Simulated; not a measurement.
Radius at which the density falls to 0.001 e/bohr^3 (bohr) across the periodic table, ions of charge +4 in their NIST ground configurations, period by period with the f blocks last; some elements are not shown. All-electron calculation, Dirac Kohn-Sham, BLYP, spin-unpolarised, spherical densities, finite nucleus; open shells fill j = l - 1/2 first; Fermi nuclear charge, rms radius of each element as measured or else 0.836 A^(1/3) + 0.57 fm. Program: a radial shooting solver on a logarithmic mesh with Libxc functionals.

C 1.06  N 2.16  O 2.14  F 2.08  Ne 2.02
Mg 1.90  Al 1.85  Si 1.80  P 2.76  S 2.81  Cl 2.83  Ar 2.79
K 2.73  Ca 2.66  Sc 2.60  Ti 2.53  V 2.55  Cr 2.55  Mn 2.54  Fe 2.52  Co 2.50  Ni 2.47  Cu 2.45  Zn 2.42  Ga 2.39  Ge 2.36  As 2.84  Se 2.94  Br 3.04  Kr 3.05
Rb 3.04  Sr 3.00  Zr 2.90  Nb 3.01  Mo 3.05  Tc 3.04  Ru 3.02  Rh 2.99  Pd 2.95  Ag 2.91  Cd 2.87  In 2.83  Sn 2.78  Sb 3.14  Te 3.25  I 3.38  Xe 3.41
Cs 3.41  Ba 3.39  Lu 2.92  Hf 2.90  Ta 3.07  W 3.15  Re 3.18  Os 3.18  Ir 3.17  Pt 3.15  Au 3.12  Hg 3.09  Tl 3.06  Pb 3.02  Bi 3.21  Po 3.29  At 3.42  Rn 3.46
Fr 3.53  Ra 3.55  Lr 3.11  Rf 3.08  Db 3.26  Sg 3.35  Bh 3.39  Hs 3.40
La 3.36  Ce 3.32  Pr 3.28  Nd 3.24  Pm 3.21  Sm 3.17  Eu 3.14  Gd 3.11  Tb 3.08  Dy 3.05  Ho 3.02  Er 2.99  Tm 2.97  Yb 2.94
Ac 3.54  Th 3.52  Pa 3.49  U 3.45  Np 3.42  Pu 3.38  Am 3.35  Cm 3.31  Bk 3.28  Cf 3.25  Es 3.22  Fm 3.19  Md 3.16  No 3.13

Run times: 101 timed runs behind this took 0.04 to 5.1 s of wall time each (median 0.18 s), on one thread (processor not recorded).
